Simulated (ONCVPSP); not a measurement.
How hard is this Fm (Z = 100) ONCV potential?

```json
{
  "Element": "Fm",
  "Generator": "ONCVPSP 4.0.1",
  "Type": "optimised norm-conserving Vanderbilt (ONCV)",
  "Functional": "PBEsol",
  "Relativity": "fully relativistic",
  "Frozen core": "[Xe] 4f14 5d10",
  "Valence charge": "22",
  "Reference configuration": "5f12 6s2 6p6 6d1 7s1",
  "Partial waves": "6s+7s: rc 2.40 bohr, ncon 4, nbas 8, qcut 4.8 1/bohr, 2 projectors; 6p: rc 1.70 bohr, ncon 4, nbas 9, qcut 4.5 1/bohr, 2 projectors, debl 3.4 Ha; 6d: rc 4.00 bohr, ncon 5, nbas 9, qcut 4.5 1/bohr, 1 projector; 5f: rc 1.50 bohr, ncon 4, nbas 9, qcut 11.7 1/bohr, 2 projectors, debl 1.2 Ha",
  "Local potential": "polynomial inside 0.95 bohr (lpopt 5, dvloc0 1 Ha)",
  "Core correction": "Teter function fitted to the true core (icmod 2), fcfact 0.6"
}
```

Open shells are filled in proportion to 2j + 1.

Task: For each optimised wave give the share of its norm inside rc, the residual kinetic energy above qcut (Ha) and the cutoffs (Ha) for errors of 10, 1, 0.1 and 0.01 mHa per electron.

Result:

| wave | norm inside rc | residual KE | 10 mHa | 1 mHa | 0.1 mHa | 0.01 mHa |
| --- | --- | --- | --- | --- | --- | --- |
| 6s | 0.989 | 4.3e-06 | 3.4 | 4.8 | 8.7 | 11.1 |
| 7s | 0.121 | 2.0e-05 | 2.7 | 6.6 | 9.8 | 15.7 |
| 6p j=3/2 | 0.558 | 5.9e-03 | 8.5 | 52.1 | 92.0 | 116.8 |
| p projector 2 j=3/2 | 0.083 | 1.4e-02 | 10.8 | 25.3 | 67.9 | 104.5 |
| 6p j=1/2 | 0.768 | 2.7e-03 | 6.4 | 36.4 | 91.2 | 115.9 |
| p projector 2 j=1/2 | 0.096 | 7.1e-03 | 7.8 | 27.8 | 101.4 | 119.5 |
| 6d j=5/2 | 0.509 | 3.5e-08 | 3.4 | 5.0 | 6.3 | 7.4 |
| 6d j=3/2 | 0.631 | 9.7e-09 | 3.8 | 5.4 | 6.7 | 7.8 |
| 5f j=7/2 | 0.796 | 2.4e-06 | 46.3 | 54.0 | 60.0 | 64.8 |
| f projector 2 j=7/2 | 0.082 | 9.7e-07 | 41.3 | 50.8 | 58.0 | 63.5 |
| 5f j=5/2 | 0.823 | 2.2e-06 | 46.8 | 54.5 | 60.4 | 64.9 |
| f projector 2 j=5/2 | 0.075 | 1.1e-06 | 41.5 | 51.0 | 58.2 | 63.7 |

The occupied waves need 54 Ha and 92 Ha for 1 and 0.1 mHa. Note: ghosts flagged at negative energy: s at -305.0 eV, p3/2 at -88.5 eV, d5/2 at -48.0 eV, d3/2 at -34.7 eV, p1/2 at -12.6 eV; no localised positive-energy state flagged. A true bound ghost makes a file unfit for plane-wave use. 3 of 4 tests not solved or not reliable.

Run time: the ONCVPSP run behind this took 7.3 s of wall time on one thread (processor not recorded).
